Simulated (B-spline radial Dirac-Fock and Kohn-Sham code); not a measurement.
## Scattering functions of Tm²⁵⁺

System: Tm²⁵⁺, configuration [Kr] 4d8.

Level of theory: configuration-average Dirac-Fock orbitals; a B-spline atomic structure program. f₀ is the Fourier transform of the spherical electron density, S the Waller-Hartree incoherent function, and s = sin θ/λ.

| s (Å⁻¹) | f₀ | S |
| --- | --- | --- |
| 0 | 44.000 | 0.000 |
| 0.05 | 43.902 | 0.083 |
| 0.06 | 43.859 | 0.119 |
| 0.07 | 43.808 | 0.161 |
| 0.09 | 43.684 | 0.266 |
| 0.11 | 43.529 | 0.395 |
| 0.14 | 43.241 | 0.634 |
| 0.17 | 42.889 | 0.924 |
| 0.22 | 42.165 | 1.512 |
| 0.27 | 41.286 | 2.213 |
| 0.34 | 39.829 | 3.346 |
| 0.42 | 37.906 | 4.786 |
| 0.53 | 34.978 | 6.883 |
| 0.66 | 31.381 | 9.354 |
| 0.83 | 26.949 | 12.389 |
| 1.04 | 22.461 | 15.769 |
| 1.29 | 18.715 | 19.300 |
| 1.62 | 15.594 | 23.103 |
| 2.02 | 12.869 | 26.528 |
| 2.53 | 9.839 | 29.723 |
| 3.16 | 7.085 | 32.678 |
| 3.96 | 5.319 | 35.419 |
| 4.95 | 4.322 | 37.803 |

f₀ starts at the number of electrons, 44, and has fallen to half at s ≈ 1.07 Å⁻¹. The sum of ⟨r²⟩ over the electrons is 5.332 bohr².

Values without a named source are computed, but for edge energies of neutral atoms, which are taken from tables.
